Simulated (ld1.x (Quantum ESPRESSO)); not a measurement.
## BP86 RRKJ dataset for B (Z = 5), non-relativistic all-electron reference.

ld1.x (Quantum ESPRESSO) 7.5 was run on this input:

```
&input
   title='B', zed=5., rel=0, dft='BP', iswitch=3,
   config='[He] 2s2 2p1 3d-2',
   nld=3, rlderiv=3.10, eminld=-3.0, emaxld=5.0, deld=0.02
 /
 &inputp
   pseudotype=2, tm=.false., rho0=0.02, lloc=-1, rcloc=1.40,
   nlcc=.true., rcore=0.70,
   file_pseudopw='B.UPF', file_wfcaegen='ae.wfc', file_wfcncgen='nc.wfc', file_beta='beta', file_chi='chi'
 /
3
2S  1  0   2.00   0.00  1.00  1.00  0.0
2P  2  1   1.00   0.00  2.85  2.85  0.0
3D  3  2  -2.00  -0.10  2.35  2.35  0.0
 &test
   configts(1)='2s2 2p1'
 /
```

Command:

```bash
ld1.x < B.in > B.out
```

Output (shortened: banner, matrices, multipoles, cross overlaps and the repeated all-electron block are left out):

```
[... start of the log left out ...]
     Eh   =      23.127503 Ry,      11.563752 Ha,     314.665714 eV
     Exc  =      -7.679825 Ry,      -3.839913 Ha,    -104.489347 eV

     normalization and overlap integrals

     s(1S/1S) =  1.000000  <r> =   0.3291  <r2> =    0.1472  r(max) =   0.2103
     s(2S/2S) =  1.000000  <r> =   1.9538  <r2> =    4.6053  r(max) =   1.5152
     s(2P/2P) =  1.000000  <r> =   2.2921  <r2> =    6.7960  r(max) =   1.5731

     ------------------------ End of All-electron run ------------------------

     --------------------- Generating NC pseudopotential ---------------------

      Generating local potential from pseudized AE potential:
      Matching radius rcloc =   1.4000

      Local pseudo, rcloc= 1.406 Estimated cut-off energy=    12.00 Ry

      Computing core charge for nlcc:

       r > 0.71 : true rho core
       r < 0.71 : rho core = a sin(br)/r    a=   1.85  b=   3.75

      Integrated core pseudo-charge :   0.47
     Message from routine compute phi:
     negative determinant

      ld=   1.120141 f2ae  1.689654 faenor  0.094953
           0        1060        1059   101.04460849136581

 %%%%%%%%%%%%%%%%%%%%%%%%%%%%%%%%%%%%%%%%%%%%%%%%%%%%%%%%%%%%%%%%%%%%%%%%%%%%%%
     Error in routine compute_chi (1):
     n is too large
 %%%%%%%%%%%%%%%%%%%%%%%%%%%%%%%%%%%%%%%%%%%%%%%%%%%%%%%%%%%%%%%%%%%%%%%%%%%%%%

     stopping ...
```

The run stopped because the Bessel-function wave could not be built (negative determinant in compute_phi), and the routine for χ then failed on it.

The run took about 0.08 s on one core of a shared server CPU.
